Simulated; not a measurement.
Kinetic energies: the exact non-interacting value of the Kohn-Sham orbitals and orbital-free approximations, in hartree. Species: Ne3+ [He] 2s2 2p3; Br2+ [Ar] 3d10 4s2 4p3; Re [Xe] 4f14 5d5 6s2; Rg [Rn] 5f14 6d10 7s1; Mt4+ [Rn] 5f14 6d5. Calculated with a radial shooting solver on a logarithmic mesh with Libxc functionals: non-relativistic Kohn-Sham, PBE, spin-polarised, spherical densities, point nucleus. Every spin shell is full or empty, so the densities are truly spherical. Functionals are evaluated on that one density, not self-consistently.

functional	Ne3+	Br2+	Re	Rg	Mt4+
exact	124.031	2571.12	15784.2	40074.9	38379.8
Thomas-Fermi	113.32	2418.2	15035	38415	36781
von Weizsacker	93.758	1204.6	5714.9	12700	12240
TF + vW	207.08	3622.8	20750	51115	49022
TF + vW/5	132.07	2659.2	16178	40955	39229
LC94	124.18	2571.6	15782	40092	38397
APBEK	124.28	2573.6	15787	40097	38401
revAPBEK	124.98	2579.3	15809	40143	38446
Perdew 92	123.76	2552.3	15671	39829	38144
Thakkar	124.17	2558.6	15659	39731	38053
Pearson	120.59	2542.9	15644	39778	38095
LKT	175.31	3138.2	18355	45717	43823
PG1	167.17	3019.4	17788	44459	42611
Ernzerhof	125.39	2561.1	15704	39896	38210

Timing: 5 timed runs behind this needed 0.14 to 0.54 s of wall time each (median 0.43 s), on one thread (processor not recorded).
